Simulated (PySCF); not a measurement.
Calculated NMR data

One averaged value for each set of equivalent atoms, no solvent, one computed conformer, non-relativistic Hamiltonian. Structure optimised with GFN2-xTB; PBE0/pcSseg-1 with gauge-including orbitals; PySCF 2.14.

Chemical shifts δ = σref − σ; $^{1}$H (σref 31.72) and $^{13}$C (σref 186.93) against TMS, all at this level. Splittings of carbon signals by F and P are missing where no couplings were computed. Where no couplings were computed, multiplicities follow the n + 1 count of equivalent neighbours, and m marks all less simple cases (inequivalent or close neighbours, rings, F or P nearby). Shifts are as computed. Against solution values, carbons near 30 ppm lie about +3 ppm off and those near 130 ppm about +5 ppm; carbons on Cl a further +6 ppm. Of 1309 compounds with measured shifts, 239 miss one by over three times the rms of a fit or turn the order of signals round; such compounds aren't used in these exercises. Carbons bonded to Cl come out too deshielded.

**1.** SMILES FC(F)(F)[C@@H](Cl)[C@H]1CC[SiH2]1, C5H8ClF3Si. $^{1}$H NMR (600 MHz, computed): δ 5.19 (m, 1H), 4.79 (m, 1H), 4.32 (m, 1H), 2.72 (m, 1H), 2.36 (m, 1H), 2.23 (m, 1H), 1.85 (m, 1H), 1.41 (m, 1H). $^{13}$C{$^{1}$H} NMR (computed): δ 134.6, 70.0, 31.1, 26.7, 9.9.

**2.** SMILES C/C(=C\Cl)[C@@H]([SiH3])C(F)(F)F, C5H8ClF3Si. $^{1}$H NMR (600 MHz, computed): δ 6.39 (s, 1H), 4.03 (d, 3H), 2.41 (m, 1H), 2.05 (s, 3H). $^{13}$C{$^{1}$H} NMR (computed): δ 139.1, 136.7, 128.9, 40.6, 21.5.

**3.** `C=NC1=CC(=O)C(=O)C=C1`, C7H5NO2. $^{1}$H NMR (600 MHz, computed): δ 7.70 (d, 1H), 7.38 (d, 1H), 6.95 (d, 1H), 6.27 (d, 1H), 5.33 (s, 1H). $^{13}$C{$^{1}$H} NMR (computed): δ 185.5 (C), 183.8 (C), 161.7 (C), 152.9 (CH2), 142.5 (CH), 136.1 (CH), 110.7 (CH).

Timing: 3 timed runs behind this (PBE0/pcSseg-1 NMR shielding; inputs of 15 to 18 atoms) needed 30 s to 1.8 min of wall time each, on one thread of Arm Neoverse N1 (where recorded). Some hosts were shared with other jobs, which can slow a run.
